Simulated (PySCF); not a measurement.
Bonds: Mo1-C2 2.002 Å, Mo1-C4 2.086 Å, Mo1-C6 2.056 Å, Mo1-C8 2.056 Å, Mo1-C10 2.056 Å, Mo1-C12 2.056 Å, C2-S3 1.548 Å, C4-O5 1.140 Å, C6-O7 1.141 Å, C8-O9 1.141 Å, C10-O11 1.141 Å, C12-O13 1.141 Å.

Theoretical values (PySCF): GIAO PBE0/pcSseg-1 (def2-TZVP on Mo) shieldings, PBE0-D3(BJ)/def2-SVP structure. scalar relativity only through the core potential, isolated molecule, one conformer, equivalent nuclei averaged.

References, each an isolated molecule treated in the same way: ¹³C (184.41 ppm) vs TMS; CS2 for ³³S (495.66 ppm); H2O for ¹⁷O (334.56 ppm).

| atoms | nucleus | count | δ (ppm) |
| --- | --- | --- | --- |
| C6/C8/C10/C12 | ¹³C | 4 | ? |
| O7/O9/O11/O13 | ¹⁷O | 4 | ? |
| C4 | ¹³C | 1 | 215.5 |
| O5 | ¹⁷O | 1 | 434.6 |
| C2 | ¹³C | 1 | 343.4 |
| S3 | ³³S | 1 | 379 |

Question: Fill in the missing shifts.

Answer: 
- C6/C8/C10/C12: 215.6 ppm, carbon bonded to Mo, O
- O7/O9/O11/O13: 426.1 ppm, oxygen bonded to C

Mo is described by an effective core potential, so it has no shielding of its own here; spin–orbit effects on the atoms bonded to it, which can be large, are absent, and the values of these neighbours are rough. Shifts are as computed, not scaled to solution data. Of 1309 compounds with measured shifts, 239 miss one by over three times the rms of a fit or turn the order of signals round; such compounds aren't used in these exercises. Unscaled 17O shifts of doubly bonded oxygen tend to come out too high, by tens of ppm or more. Experimental scales use liquid or dissolved standards, which lie at an offset from isolated H2O (liquid H2O: subtract about 36 ppm).

Time and hardware: a run of the PBE0/pcSseg-1 Mo:def2-TZVP NMR shielding calculation behind this (13 atoms in its input) needed 88 s on one thread of Arm Neoverse V1, with a peak memory of 1.4 GiB. The host was shared with other jobs, which can slow a run.
